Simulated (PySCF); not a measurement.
Numbering as in the mapped SMILES `[SiH3:1][O:2]/[CH:3]=[CH:4]\[c:5]1[cH:6][cH:7][cH:8][s:9]1` (H(Xn): hydrogen on atom n).

Geometry: PBE0-D3(BJ)/def2-SVP; GIAO absolute shieldings from PySCF 2.14.0 with density-fitted response routines, gas phase, non-relativistic, averaged over equivalent atoms.

At KT2/pcSseg-1 (207 basis functions, 55 s wall time on 1 thread of an Arm Neoverse V1, shared host):
| atoms | σ (ppm) |
| --- | --- |
| Si1 | 388.6 |
| O2 | 222.0 |
| C3 | 47.8 |
| C5 | 49.5 |
| C8 | 62.5 |
| C7 | 63.7 |
| C6 | 65.0 |
| C4 | 78.8 |
| S9 | 295.4 |
| H(C7) | 24.35 |
| H(C6) | 24.39 |
| H(C8) | 24.44 |
| H(C3) | 24.89 |
| H(C4) | 25.43 |
| H(Si1) | 25.99 |

Question: What do these become at PBE0/pcSseg-1?

Answer: 
```tsv
atoms	σ at PBE0/pcSseg-1	change
Si1	381.1	-7.5
O2	231.8	+9.8
C3	40.9	-6.9
C5	38.7	-10.8
C8	51.4	-11.1
C7	54.5	-9.2
C6	56.0	-9.0
C4	71.9	-6.9
S9	265.2	-30.2
H(C7)	24.26	-0.09
H(C6)	24.34	-0.05
H(C8)	24.25	-0.19
H(C3)	24.93	+0.04
H(C4)	25.31	-0.12
H(Si1)	26.21	+0.22
```

The largest change is at S9 (aromatic ring sulfur). Cost: 207 basis functions, 62 s wall time on 1 thread of an Arm Neoverse V1, shared host. The order of the carbon signals changes between the two levels.
